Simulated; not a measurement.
Reactions of FH6NSi2, SMILES `F[SiH2]N[SiH3]`.

Gas-phase electronic energies from the program, PBE0-D4/def2-TZVP geometries. CCSD(T)/CBS adds triple-zeta CCSD(T) − MP2 to the extrapolated MP2 energy (def2 sets, frozen cores). This one scheme is used for every species, atoms too. DFT in def2-TZVPP. No spin–orbit coupling; open shells (•) take unrestricted orbitals. Bonds to Ge are less sure, by a few kJ/mol each and by 10 to 20 or more in all where they break to atoms, as the def2 sets lack core-valence functions. Scalar relativity is left out up to krypton. Each species was taken in one conformer, which may not be the lowest.

```csv
reaction,MP2/CBS(def2) (kJ/mol),PBE0-D4 (kJ/mol),CCSD/CBS(def2) (kJ/mol),PBE-D4 (kJ/mol),CCSD(T)/CBS(def2) (kJ/mol)
`F[SiH2]N[SiH3]` + CH₃NH₂ → `CN[SiH2]F` + `N[SiH3]`,7,6,8,5,8
`F[SiH2]N[SiH3]` + H₂S → `[SiH3]N[SiH2]S` + H–F,80,75,88,73,84
`F[SiH2]N[SiH3]` + `BNC` → `BN(C)[SiH2]F` + `N[SiH3]`,26,30,28,30,28
`F[SiH2]N[SiH3]` + `F[SiH](F)Cl` → `[SiH3]N[SiH2]Cl` + `F[SiH](F)F`,-12,-11,-12,-9,-12
`F[SiH2]N[SiH3]` + `C[NH][GeH3]` → `C[N]([GeH3])[SiH2]F` + `N[SiH3]`,-5,-2,-2,-3,-3
`F[SiH2]N[SiH3]` + `[F][GeH2][Cl]` → `F[SiH2][GeH]([F])[Cl]` + `N[SiH3]`,87,70,83,62,82
`F[SiH2]N[SiH3]` + `O[CH2][AlH][Cl]` → `[SiH3]O[CH2][AlH][Cl]` + `N[SiH2]F`,-46,-44,-43,-44,-45
`F[SiH2]N[SiH3]` + H• → `F[SiH2]N[SiH2]`• + H₂,-42,-55,-53,-63,-53
`F[SiH2]N[SiH3]` + `CN[SiH3]` → `CN([SiH3])[SiH2]F` + `N[SiH3]`,-1,2,2,1,1
`F[SiH2]N[SiH3]` + `OC([SiH3])S` → `[SiH3]OC([SiH3])S` + `N[SiH2]F`,-51,-47,-48,-47,-49
```

Largest T1 diagnostic: 0.014, for `F[SiH2]N[SiH2]`•.

Wall-clock times of runs on species here (2 to 13 atoms): PBE-D4/def2-TZVPP single point (25 runs), 0.1 to 7 s each on 2 to 4 threads, plus one NVIDIA H100 GPU for one of the runs; PBE0-D4/def2-TZVP vibrational analysis (19 runs), 0.15 s to 3.2 min each on 2 to 4 threads, plus one NVIDIA H100 GPU for 2 of the runs. They ran on various AMD EPYC, Arm Neoverse and Intel Xeon processors (where recorded). Some hosts and some GPUs were shared with other jobs. The program was a development build.
